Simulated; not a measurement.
Energy profile

The step: CH₇BN₂ ([CH3][NH][BH][NH2]) → CH₅N ([CH3][NH2]) + BNH₂ ([BH][NH]) (still joined by a long B–N bond); bonds formed: N2–H5; bonds broken: N4–H5; bonds weakened to dative contacts: B1–N2 (atoms numbered as in the saddle structure below).

B1  (0.432, -1.098, 0.264)
N2  (-0.248, 0.295, 0.482)
C3  (-1.005, 0.889, -0.614)
N4  (1.727, -0.698, 0.344)
H5  (1.007, 0.443, 0.535)
H6  (-0.172, -2.114, 0.083)
H7  (-0.737, 0.394, 1.365)
H8  (-1.933, 0.345, -0.810)
H9  (-1.246, 1.932, -0.400)
H10  (-0.393, 0.857, -1.517)
H11  (2.568, -1.247, 0.268)
(Å)

Electronic energies by CCSD(T) at an estimated basis limit (MP2 extrapolated from triple and quadruple zeta, plus CCSD(T) − MP2 in triple zeta), on PBE0-D4/def2-TZVP structures; CH7BN2, singlet; no counterpoise correction. Program: an electronic-structure code. Basis: def2-TZVPP and def2-QZVPP. Cores are frozen in the correlated methods. Extrapolation: Hartree–Fock as exp(−7.88 √X), correlation as X^−2.97.

Q: Give the profile in eV, counted from the start structure. (An estimate is asked for; the value comes from the calculation.)

A: The calculation gives:
```json
{"point": "start structure", "eV": "0.000"}
{"point": "saddle", "eV": "2.531"}
{"point": "end structure", "eV": "1.872"}
{"point": "separated: BNH2 (linked as [BH][NH]; B1, N4, H6, H11; singlet) + CH5N (linked as [CH3][NH2]; N2, C3, H5, H7, H8, H9, H10; singlet)", "eV": "2.447"}
```

No T1 diagnostic of these runs exceeds 0.017.

For scale, one of the runs: CCSD(T)/def2-TZVPP, 222 basis functions, launched by `dft run in.yaml --threads 4 --pin off --events-out ev --progress --plain --max-ram 9574MiB`. The run took 58 s on 4 CPU threads of an Arm Neoverse V1 (shared host), with 3.7 GiB of host memory at its peak.
